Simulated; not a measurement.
Reactions of `[GeH3][SeH]`.

Isolated molecules relaxed with PBE0-D4/def2-TZVP; ΔE leaves out vibrations. CCSD(T)/CBS adds triple-zeta CCSD(T) − MP2 to the extrapolated MP2 energy (def2 sets, frozen cores). This one scheme is used for every species. Open shells (•) are unrestricted, without spin–orbit coupling. Elements past krypton have def2 core potentials. For Br, Ga, Ge, Se, Sn outer-core shells are correlated without core-valence functions, which leaves a few kJ/mol of doubt a bond. Scalar relativity is left out up to krypton. Each species was taken in one conformer, which may not be the lowest.

Order these by ΔE at CCSD(T)/CBS, lowest first. (Best estimate.)
A. `[GeH3][SeH]` + `[NH2][AlH][Br]` → `[NH2][AlH][SeH]` + `[GeH3][Br]`
B. `[GeH3][SeH]` + `CN[CH2][AlH][NH2]` → `CN[CH2][GeH3]` + `[NH2][AlH][SeH]`
C. `[GeH3][SeH]` + `C=C[SiH2]BN` → `NB[SiH2][SeH]` + `C=[CH][GeH3]`
D. `[GeH3][SeH]` + `CC[O][SnH3]` → `CC[O][GeH3]` + `[SeH][SnH3]`
E. `[GeH3][SeH]` + `[SiH3]C#[C][GeH3]` → `[GeH3][C]#[C][GeH3]` + `[SiH3][SeH]`
F. `[GeH3][SeH]` + `[F][GaH][SH]` → `[F][Ga]([SH])[SeH]` + GeH₄
G. `[GeH3][SeH]` + `N[SiH2][SiH3]` → `N[SiH2][SiH2][SeH]` + GeH₄
H. `[GeH3][SeH]` + `F[C](F)F`• → `[GeH2][SeH]`• + `FC(F)F`

H (-26.4 kcal/mol), B (-15.7 kcal/mol), F (-11.1 kcal/mol), D (-6.9 kcal/mol), G (-3.2 kcal/mol), C (-0.3 kcal/mol), E (+3.3 kcal/mol), A (+5.6 kcal/mol).

Largest T1 diagnostic: 0.014, for `F[C](F)F`•.

Wall times of runs on species here (4 to 14 atoms): PBE0-D4/def2-TZVP relaxation (23 runs), 2.5 to 55 s each on 2 to 4 threads, plus one NVIDIA H100 GPU for one of the runs; PBE0-D4/def2-TZVP vibrational analysis (17 runs), 11 s to 2.9 min each on 2 to 4 threads, plus one NVIDIA H100 GPU for one of the runs. They ran on various AMD EPYC and Arm Neoverse processors (where recorded). Some hosts and some GPUs were shared, so the times are rough. The program was a development build.
